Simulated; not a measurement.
Results of a calculation; reference values are marked as such.
Exchange energies: the exact (Fock) value of the Kohn-Sham orbitals and density-functional approximations, in hartree. Species: P3+ [Ne] 3s2; Ag36+ [Ne] 3s1; Yb2+ [Xe] 4f14. Level of theory: non-relativistic Kohn-Sham, r2SCAN, spin-polarised, spherical densities, point nucleus; meta-GGA in the generalised Kohn-Sham scheme (a radial shooting solver on a logarithmic mesh with Libxc functionals). Every spin shell is full or empty, so the densities are truly spherical. Functionals are evaluated on that one density, not self-consistently.

\begin{tabular}{lrrr}
functional & P3+ & Ag36+ & Yb2+ \\ \hline
exact & -21.6406 & -79.1377 & -275.689 \\
LDA & -19.848 & -72.894 & -265.15 \\
B88 & -21.646 & -78.980 & -276.57 \\
WC & -21.283 & -77.749 & -274.53 \\
B86b & -21.669 & -78.982 & -276.41 \\
G96 & -21.661 & -79.150 & -277.62 \\
EV93 & -21.967 & -79.793 & -275.09 \\
TPSS & -21.699 & -79.090 & -275.28 \\
r2SCAN & -21.641 & -79.049 & -275.80 \\
TASK & -20.976 & -77.031 & -270.79 \\
\end{tabular}

Cost: 3 timed runs behind this needed 0.14 to 0.4 s of wall time each, on one thread (processor not recorded).
